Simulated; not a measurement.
All-electron atom: In17+ in [Ar] 3d10 4s2 4p2 (the NIST ground configuration). All-electron calculation, Dirac Kohn-Sham, RPBE, spin-unpolarised, spherical densities, finite nucleus; open shells fill j = l - 1/2 first; Fermi nuclear charge, rms radius 4.6156 fm. Program: a radial shooting solver on a logarithmic mesh with Libxc functionals.

X-ray form factor f0, the Fourier transform of the density (f0(0) = 32):

sin(theta)/lambda (1/angstrom)  f0 (electrons)
0.05                                    31.908
0.1                                     31.634
0.15                                    31.188
0.2                                     30.588
0.25                                    29.854
0.3                                     29.009
0.4                                     27.090
0.5                                     25.023
0.6                                     22.963
0.8                                     19.197
1                                       16.039
1.25                                    12.814
1.5                                     10.272
2                                        7.069

Cost: the calculation behind this took 0.08 s on one thread of AMD EPYC 7R43. The host was shared with other jobs.
